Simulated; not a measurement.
Values are calculated unless marked as measured or tabulated.
Minus the highest occupied eigenvalue as an estimate of the ionisation energy, Es20+ to Es39+. The LB94 potential has the -1/r tail that LDA and GGA lack but no energy functional. Level of theory: scalar-relativistic Kohn-Sham, LB94 model potential, spin-polarised, spherical densities, finite nucleus; open shells are filled with parallel spins first (spin-orbit coupling, left out, can overturn this in heavy ions); Fermi nuclear charge, rms radius 5.85 fm (estimated from 0.836 A^(1/3) + 0.57 fm) (a radial shooting solver on a logarithmic mesh with Libxc functionals).

\begin{tabular}{lrrrrrr}
species & configuration & HOMO & -e(HOMO) (eV) & <r> (bohr) & IE, NIST (eV) & kind \\ \hline
Es20+ & [Xe] 4f14 5d10 6s1 & 6s up & 434.30 & 1.03 & 421 & theory \\
Es21+ & [Xe] 4f14 5d10 & 5d & 584.17 & 0.703 & 576 & theory \\
Es22+ & [Xe] 4f14 5d9 & 5d down & 616.23 & 0.696 & 606 & theory \\
Es23+ & [Xe] 4f14 5d8 & 5d down & 648.75 & 0.689 & 638 & theory \\
Es24+ & [Xe] 4f14 5d7 & 5d down & 681.74 & 0.683 & 672 & theory \\
Es25+ & [Xe] 4f14 5d6 & 5d down & 715.25 & 0.677 & 705 & theory \\
Es26+ & [Xe] 4f14 5d5 & 5d up & 751.93 & 0.673 & 738 & theory \\
Es27+ & [Xe] 4f14 5d4 & 5d up & 786.10 & 0.667 & 790 & theory \\
Es28+ & [Xe] 4f14 5d3 & 5d up & 820.70 & 0.661 & 824 & theory \\
Es29+ & [Xe] 4f14 5d2 & 5d up & 855.76 & 0.655 & 861 & theory \\
Es30+ & [Xe] 4f14 5d1 & 5d up & 891.29 & 0.650 & 895 & theory \\
Es31+ & [Xe] 4f14 & 5p & 1090.4 & 0.598 & 1060 & theory \\
Es32+ & [Kr] 4d10 4f14 5s2 5p5 & 5p down & 1129.3 & 0.594 & 1100 & theory \\
Es33+ & [Kr] 4d10 4f14 5s2 5p4 & 5p down & 1168.8 & 0.589 & 1140 & theory \\
Es34+ & [Kr] 4d10 4f14 5s2 5p3 & 5p up & 1210.0 & 0.587 & 1180 & theory \\
Es35+ & [Kr] 4d10 4f14 5s2 5p2 & 5p up & 1249.9 & 0.583 & 1310 & theory \\
Es36+ & [Kr] 4d10 4f14 5s2 5p1 & 5p up & 1290.4 & 0.579 & 1360 & theory \\
Es37+ & [Kr] 4d10 4f14 5s2 & 5s & 1509.2 & 0.530 & 1480 & theory \\
Es38+ & [Kr] 4d10 4f14 5s1 & 5s up & 1554.2 & 0.527 & 1530 & theory \\
Es39+ & [Kr] 4d10 4f14 & 4f & 1828.0 & 0.297 & 1690 & theory \\
\end{tabular}

Reference values: NIST Atomic Spectra Database (exp. = measured, semi-emp. = semi-empirical, theory = theoretical value adopted there). Open shells are spherical and high-spin; term and fine-structure splittings are not resolved. Spin-orbit splitting is averaged out at the scalar-relativistic level.

Timing: 20 timed runs behind this took 0.29 to 0.38 s of wall time each (median 0.34 s), on one thread (processor not recorded).
